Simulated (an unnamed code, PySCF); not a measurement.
HCl$_{3}$SSn (SMILES [SH][Sn]([Cl])([Cl])[Cl]), singlet, geometry from GFN2-xTB (such geometries of metal compounds can be far from the true shape) (all electrons, no relativity). Base run: CASSCF(4,5)/STO-3G in PySCF.

Input for PySCF:
```python
from pyscf import gto, scf, mcscf
import numpy

mol = gto.Mole()
mol.atom = '''
    S     2.251403    0.949860   -0.089630
    Sn   -0.003402    0.025937   -0.001115
    Cl   -0.263028   -1.291984    1.904179
    Cl   -1.618356    1.685829    0.025675
    Cl   -0.394746   -1.350014   -1.841116
    H     2.841860   -0.239731   -0.018715
'''
mol.basis = 'sto-3g'
mol.charge = 0
mol.spin = 0
mol.verbose = 4
mol.build()

mf = scf.RHF(mol)
mf.kernel()
mc = mcscf.CASSCF(mf, 5, 4)
mc.fix_spin_(ss=0.0)
mc.kernel()
occ = numpy.linalg.eigvalsh(mc.fcisolver.make_rdm1(mc.ci, mc.ncas, mc.nelecas))[::-1]
ss = mc.fcisolver.spin_square(mc.ci, mc.ncas, mc.nelecas)[0]
print('natural occupations', occ.round(4), ' <S^2>', round(ss, 4))
```

Programs used: unnamed code, PySCF; a row that names a program was run with it.

Each row names what was changed in the base input (with any setting that the change needs).

| change | ΔE vs base (mEh) | natural occupations | <S^2> of the state | outcome |
|---|---|---|---|---|
| base | 0.000 | 1.97 1.97 0.03 0.03 0.00 | 0.00 | converged |
| active space = 6 electrons, 7 orbitals | -7.734 | 1.98 1.97 1.97 0.03 0.03 0.01 0.00 | 0.00 | converged |
| orbitals = fixed (CASCI); correction = SC-NEVPT2 | … | … | 0.00 | converged |
| correction = SC-NEVPT2 | -33.756 | 1.97 1.97 0.03 0.03 0.00 | 0.00 | converged |
| conv_tol = 1e-5 | 0.000 | 1.97 1.97 0.03 0.03 0.00 | 0.00 | converged |
| active space = 6 electrons, 5 orbitals | 12.332 | 2.00 1.99 1.97 0.03 0.01 | 0.00 | converged |
| code = unnamed; correction = SC-NEVPT2, all electrons | -33.738 | - | - | converged |
| active space = 8 electrons, 6 orbitals | - | - | - | not converged |
| code = unnamed | 0.017 | - | - | converged |
| state_average = 2 states | … | - | - | converged |
| active space = 8 electrons, 8 orbitals | … | … | 0.00 | converged |

Fill in the missing entries.


- orbitals = fixed (CASCI); correction = SC-NEVPT2, ΔE vs base (mEh): -23.580
- orbitals = fixed (CASCI); correction = SC-NEVPT2, natural occupations: 2.00 1.99 0.01 0.00 0.00
- state_average = 2 states, ΔE vs base (mEh): 18.614
- active space = 8 electrons, 8 orbitals, ΔE vs base (mEh): -3.414 (a higher local minimum: it lies above the 6-electron, 7-orbital result, which this active space can contain)
- active space = 8 electrons, 8 orbitals, natural occupations: 1.99 1.98 1.98 1.97 0.04 0.02 0.01 0.01

Active orbitals are taken around the Fermi level unless the row says otherwise; CASSCF can end in different local minima, and two programs can end on different orbitals. State-averaged rows give the lowest state.
